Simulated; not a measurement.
Someone proposes this structure and relaxes it. PdC, multiplicity 5.

```xyz
2

Pd    -0.0183     0.0083    -1.0625
C      0.0183    -0.0083     1.0625
```
Charge 0, spin multiplicity 5.

Method: PBE/def2-TZVP with def2 ECPs, unrestricted.

After 5 energy evaluations the energy has fallen by 19.10 kJ/mol and the intended bonds are there. The end point (C∞v): minimum.

Final geometry:
```xyz
2

Pd    -0.0165     0.0075    -0.9588
C      0.0165    -0.0075     0.9588
```

At this level the state lies 272.1 kJ/mol above the end found at multiplicity 1, which is a broken-symmetry solution (<S²> = 0.27 rather than 0). At the quintet's end point <S²> = 6.01. Spin–orbit coupling is left out, which matters for heavy atoms. Bonds are judged by distance (1.2 times the sum of covalent radii, 1.32 for bridging hydrogen, 1.5 where pieces are held stiffly; atoms across a flat four-ring of two O, N, S or halogen bridges, and doubly bridged s-block atoms, are not joined).
